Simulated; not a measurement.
Species: Zr9+. Configuration: [Ar] 3d10 4s2 4p1. Calculated with a radial shooting solver on a logarithmic mesh with Libxc functionals: Dirac Kohn-Sham, PBE, spin-unpolarised, spherical densities, point nucleus; open shells are shared between the two j in proportion to 2j + 1.

Unscreened Slater integrals over Kohn-Sham orbitals (eV). Large and small components are both included.

\begin{tabular}{lr}
integral & value \\ \hline
F0(4p3/2,4p3/2) & 20.851 \\
F2(4p3/2,4p3/2) & 11.104 \\
F0(4p3/2,4p1/2) & 21.012 \\
G2(4p3/2,4p1/2) & 11.173 \\
F0(4p3/2,4s1/2) & 21.550 \\
G1(4p3/2,4s1/2) & 14.728 \\
F0(4p3/2,3d5/2) & 26.639 \\
F2(4p3/2,3d5/2) & 6.8014 \\
G1(4p3/2,3d5/2) & 2.2936 \\
G3(4p3/2,3d5/2) & 2.2274 \\
F0(4p1/2,4p1/2) & 21.180 \\
F0(4p1/2,4s1/2) & 21.735 \\
G1(4p1/2,4s1/2) & 14.928 \\
F0(4p1/2,3d5/2) & 26.999 \\
G3(4p1/2,3d5/2) & 2.2920 \\
F0(4s1/2,4s1/2) & 22.349 \\
F0(4s1/2,3d5/2) & 28.168 \\
G2(4s1/2,3d5/2) & 2.5892 \\
F0(3d5/2,3d5/2) & 55.372 \\
F2(3d5/2,3d5/2) & 27.206 \\
F4(3d5/2,3d5/2) & 17.268 \\
\end{tabular}

Time and hardware: the calculation behind this needed 0.14 s on one thread (processor not recorded).
